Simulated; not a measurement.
The numbers below are computed, except where a source is named.
Species: the thorium ion Th2+. Configuration: [Xe] 4f14 5d10 5f1 6s1.5 6p6 6d1.5 (fractional occupations, a model configuration).

Code: a radial shooting solver on a logarithmic mesh with Libxc functionals. Model: non-relativistic Kohn-Sham, LDA (Slater exchange, Perdew-Zunger correlation), spin-polarised, spherical densities, point nucleus; open shells are filled with parallel spins first (spin-orbit coupling, left out, can overturn this in heavy ions); relativity is left out, which matters for an element this heavy.

Energy parts (hartree):
| part | energy |
|---|---|
| total | -24352.8507 |
| kinetic | 24345.9494 |
| electron-nucleus | -57745.6081 |
| Hartree | 9456.4834 |
| exchange-correlation | -409.6753 |

Orbitals (lengths in bohr, moments of r in powers of bohr; r(max) is where P^2 peaks):
| orbital | occ. | eigenvalue (hartree) | <1/r> | r(max) |
|---|---|---|---|---|
| 1s up | 1 | -3524.753 | 89.40 | 0.01116 |
| 1s down | 1 | -3524.752 | 89.40 | 0.01116 |
| 2s up | 1 | -608.6499 | 21.18 | 0.06044 |
| 2s down | 1 | -608.6480 | 21.18 | 0.06044 |
| 2p up | 3 | -588.5198 | 21.23 | 0.04677 |
| 2p down | 3 | -588.5182 | 21.23 | 0.04677 |
| 3s up | 1 | -152.3671 | 8.316 | 0.1636 |
| 3s down | 1 | -152.3621 | 8.316 | 0.1636 |
| 3p up | 3 | -142.5435 | 8.282 | 0.1534 |
| 3p down | 3 | -142.5388 | 8.282 | 0.1534 |
| 3d up | 5 | -124.1348 | 8.232 | 0.1196 |
| 3d down | 5 | -124.1308 | 8.232 | 0.1196 |
| 4s up | 1 | -38.10631 | 3.743 | 0.3582 |
| 4s down | 1 | -38.10238 | 3.743 | 0.3582 |
| 4p up | 3 | -33.61758 | 3.667 | 0.3550 |
| 4p down | 3 | -33.61349 | 3.667 | 0.3550 |
| 4d up | 5 | -25.24754 | 3.513 | 0.3429 |
| 4d down | 5 | -25.24303 | 3.513 | 0.3429 |
| 4f up | 7 | -13.68843 | 3.265 | 0.2925 |
| 4f down | 7 | -13.68293 | 3.265 | 0.2925 |
| 5s up | 1 | -8.59609 | 1.719 | 0.7434 |
| 5s down | 1 | -8.57586 | 1.720 | 0.7432 |
| 5p up | 3 | -6.89528 | 1.628 | 0.7686 |
| 5p down | 3 | -6.87368 | 1.629 | 0.7683 |
| 5d up | 5 | -3.94857 | 1.422 | 0.8342 |
| 5d down | 5 | -3.92319 | 1.424 | 0.8336 |
| 5f up | 1 | -0.75879 | 0.9287 | 1.083 |
| 5f down | 0 | -0.72200 | 0.9336 | 1.078 |
| 6s up | 1 | -1.73401 | 0.7412 | 1.598 |
| 6s down | 0.5 | -1.68976 | 0.7417 | 1.597 |
| 6p up | 3 | -1.25598 | 0.6578 | 1.754 |
| 6p down | 3 | -1.21180 | 0.6572 | 1.753 |
| 6d up | 1.5 | -0.58033 | 0.4710 | 2.296 |
| 6d down | 0 | -0.54160 | 0.4646 | 2.308 |
| 6f up | 0 | -0.16972 | 0.2046 | 5.212 |
| 6f down | 0 | -0.15993 | 0.1887 | 5.609 |
| 7s up | 0 | -0.48325 | 0.3206 | 3.642 |
| 7s down | 0 | -0.45836 | 0.3132 | 3.692 |
| 7p up | 0 | -0.36470 | 0.2770 | 4.205 |
| 7p down | 0 | -0.34573 | 0.2681 | 4.297 |
| 7d up | 0 | -0.20497 | 0.1968 | 6.034 |
| 7d down | 0 | -0.19691 | 0.1892 | 6.259 |

The highest occupied level is 6d up at -15.792 eV. The configuration is held as typed, so some empty levels lie below it. Virial ratio -V/T = 2.00028. The electron density at the nucleus is 5.25e+05 e/bohr^3.

Timing: the calculation behind this needed 0.38 s on one thread (processor not recorded).
